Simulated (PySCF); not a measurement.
Screening by computed properties: pick the candidate that meets the target.

Species are written as SMILES; each is one conformer at its optimised geometry, gas phase, non-relativistic unless stated. Electronic properties by PySCF.

The conformers computed, where there is a choice (atom-mapped SMILES and torsion angles):
- `[CH3:1][C:2]#[C:3][C@H:4]([NH2:5])/[CH:6]=[N:7]/[CH3:8]`: C3–C4–C6–N7 123°, H–N5–C4–C3 -57°, H–N5–C4–C3 -173°
- `[H]/[N:2]=[CH:3]\[C@@:4]12[CH2:5][C@@H:6]1[C@@H:7]2[CH2:8][NH2:9]`: N2–C3–C4–C5 16°, C6–C7–C8–N9 80°, H–N9–C8–C7 -61°, H–N9–C8–C7 58°
- `[CH2:1]=[CH:2][O:3]/[CH:4]=[CH:5]/[CH2:6][F:7]`: C1–C2–O3–C4 180°, C2–O3–C4–C5 180°, C4–C5–C6–F7 0°
- `[CH3:1][CH2:2][O:3][SiH:4]1[NH:5][SiH2:6][NH:7]1`: C1–C2–O3–Si4 -179°, C2–O3–Si4–N5 -168°

The conformers of `N#C[C@@H]1CC[C@]2(F)C[C@H]12` and `O=C1CCC[C@@H]1F` aren't listed.

Question: Wanted: lowest singlet excitation below 4.5 eV (TDDFT PBE0/def2-SVPD) and HOMO energy below -7.2 eV (PBE0/def2-SVPD), at GFN2-xTB geometries. Which candidate meets both?
A. `CC#C[C@H](N)/C=N/C`
B. `[H]/N=C\[C@@]12C[C@@H]1[C@@H]2CN`
C. `O=C1CCC[C@@H]1F`
D. `C=CO/C=C/CF`
E. `N#C[C@@H]1CC[C@]2(F)C[C@H]12`

Answer: C. Computed values:
```csv
species,lowest singlet excitation,HOMO energy
O=C1CCC[C@@H]1F,4.01 eV,-7.39 eV
[H]/N=C\[C@@]12C[C@@H]1[C@@H]2CN,5.03 eV,-6.71 eV
CC#C[C@H](N)/C=N/C,5.17 eV,-6.92 eV
C=CO/C=C/CF,6.05 eV,-6.43 eV
N#C[C@@H]1CC[C@]2(F)C[C@H]12,7.48 eV,-8.31 eV
```

Question: Wanted: static isotropic polarisability above 85 au (PBE0/def2-SVPD) and HOMO–LUMO gap above 6.4 eV (PBE0/def2-SVPD), at GFN2-xTB geometries. Which candidate meets both?
A. `O(/C=C/CF)C=C`
B. `N#C[C@@H]1CC[C@]2(F)C[C@H]12`
C. `O=C1CCC[C@@H]1F`
D. `CC#C[C@H](N)/C=N/C`

Answer: D. Computed values:
```
                     species  static isotropic polarisability  HOMO–LUMO gap
             O=C1CCC[C@@H]1F                          59.1 au        6.19 eV
               O(/C=C/CF)C=C                          72.6 au        6.66 eV
N#C[C@@H]1CC[C@]2(F)C[C@H]12                          78.1 au        8.62 eV
          CC#C[C@H](N)/C=N/C                          91.0 au        6.78 eV
```

Question: Wanted: dipole moment above 2.3 D (PBE0/def2-SVPD) and electronic spatial extent ⟨r²⟩ about the centre of nuclear charge below 1300 bohr² (PBE0/def2-SVPD), at GFN2-xTB geometries. Which candidate meets both?
A. `[H]/N=C\[C@@]12C[C@@H]1[C@@H]2CN`
B. `C=CO/C=C/CF`
C. `CCO[SiH]1N[SiH2]N1`
D. `CC#C[C@H](N)/C=N/C`

Answer: A. Computed values:
```
                         species  dipole moment  electronic spatial extent ⟨r²⟩ about the centre of nuclear charge
                     C=CO/C=C/CF         0.55 D                                                         1182 bohr²
              CCO[SiH]1N[SiH2]N1         1.25 D                                                         1473 bohr²
              CC#C[C@H](N)/C=N/C         2.16 D                                                         1452 bohr²
[H]/N=C\[C@@]12C[C@@H]1[C@@H]2CN         2.38 D                                                         1162 bohr²
```

Cost: 6 timed runs behind this (TDDFT PBE0/def2-SVPD; inputs of 14 to 18 atoms) took 12 to 91 s of wall time each (median 49 s), on one thread of various AMD EPYC, Arm Neoverse and Intel Xeon processors. The hosts were shared with other jobs.
